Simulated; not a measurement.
`[CH3][SnH]([F])[Cl]` + `O[SiH3]` → `[CH3][SnH]([Cl])[O][SiH3]` + H–F at 600 K and 1 bar (ligand exchange at the Sn–F bond).

Calculated with an electronic-structure code (gas phase, PBE0-D4/def2-TZVP geometries, no zero-point term in ΔE). CCSD(T)/CBS is the MP2 limit (def2-TZVPP, def2-QZVPP) plus CCSD(T) − MP2 in def2-TZVPP, frozen cores. This one scheme is used for every species. def2 core potentials past Kr. For Sn outer-core shells are correlated without core-valence functions, which leaves a few kJ/mol of doubt a bond. Each species was taken in one conformer, which may not be the lowest.

```json
{"species": "`[CH3][SnH]([F])[Cl]`", "CCSD(T)/CBS energy (Eh)": "-814.13902", "H − E (kJ/mol)": "176.3", "S (J/(mol·K))": "436.6"}
{"species": "`O[SiH3]`", "CCSD(T)/CBS energy (Eh)": "-366.69042", "H − E (kJ/mol)": "135.7", "S (J/(mol·K))": "307.9"}
{"species": "`[CH3][SnH]([Cl])[O][SiH3]`", "CCSD(T)/CBS energy (Eh)": "-1080.43028", "H − E (kJ/mol)": "271.6", "S (J/(mol·K))": "551.3"}
{"species": "H–F", "CCSD(T)/CBS energy (Eh)": "-100.39570", "H − E (kJ/mol)": "42.3", "S (J/(mol·K))": "194.0"}
```

H − E and S are ideal-gas, rigid-rotor, harmonic terms from PBE0-D4/def2-TZVP, for one conformer and one mirror image of each species. 1 Eh = 2625.50 kJ/mol, R = 8.31446 J/(mol·K).

Task: By hand: ΔE, ΔH, ΔS and ΔG.

Result: ΔE = (-1080.43028) + (-100.39570) − (-814.13902) − (-366.69042) = 0.00346 Eh = 9.1 kJ/mol. Δ(H − E) = 271.6 + 42.3 − 176.3 − 135.7 = 1.9, so ΔH = 11.0 kJ/mol. ΔS = 551.3 + 194.0 − 436.6 − 307.9 = 0.8 J/(mol·K). ΔG = 11.0 − 600 × (0.8)/1000 = 10.5 kJ/mol.

Task: By hand: the equilibrium constant, and the temperature at which ΔG would vanish if ΔH and ΔS stayed fixed.

Result: log₁₀ K = −ΔG/(RT ln 10) = -0.9. ΔG = 0 at ΔH/ΔS = 13750 K, far beyond where these terms or the molecules hold.

The number of gas molecules stays the same, so ΔS is small and ΔH decides. A doubt of 5 kJ/mol in ΔE shifts log₁₀ K by 0.4 here. Other conformers and mirror images would add mixing entropy, several J/(mol·K) or more a flexible species. Modes under 60 cm⁻¹, often nearly free rotors, make the harmonic entropy too high. These are equilibria of isolated gas molecules and say nothing of rates. Largest T1 diagnostic: 0.012 (customary marks: 0.02 for closed shells, 0.045 for open ones).

Wall times of runs on species here (2 to 12 atoms): CCSD(T)/def2-QZVPP single point, 0.75 s on 2 threads; MP2/def2-QZVPP single point (3 runs), 4.3 to 12 s each on 2 to 4 threads, plus one NVIDIA H100 GPU for one of the runs; PBE0-D4/def2-TZVP relaxation (4 runs), 0.76 s to 2.2 min each on 2 to 4 threads, plus one NVIDIA H100 GPU for one of the runs; PBE0-D4/def2-TZVP vibrational analysis (4 runs), 1.2 s to 2.4 min each on 2 to 4 threads, plus one NVIDIA H100 GPU for one of the runs. They ran on AMD EPYC 7R13 or Intel Xeon Platinum 8488C (where recorded). Some hosts and some GPUs were shared, so the times are rough. The program was a development build.
